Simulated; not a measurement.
Method: PBE-D3(BJ)/def2-SVP. Isolated molecules, 0 K electronic values unless said otherwise.

Reference species: Ge18H24 rod of 3 cages (neutral, multiplicity 1).

The HOMO–LUMO gap is 4.11 eV and the vertical ionisation energy (Delta-SCF) is 7.38 eV. The HOMO is -5.91 eV. The dipole moment comes out as 0.06 D.

After one change: the HOMO–LUMO gap falls by 0.61 eV; the vertical ionisation energy (Delta-SCF) falls by 0.51 eV; the HOMO rises by 0.31 eV; the dipole moment hardly moves.

Which change was made? The new species is one of these.
(A) Ge10H16 rod of 1 cage
(B) Ge14H20 rod of 2 cages
(C) Ge26H32 rod of 5 cages

C, Ge26H32 rod of 5 cages
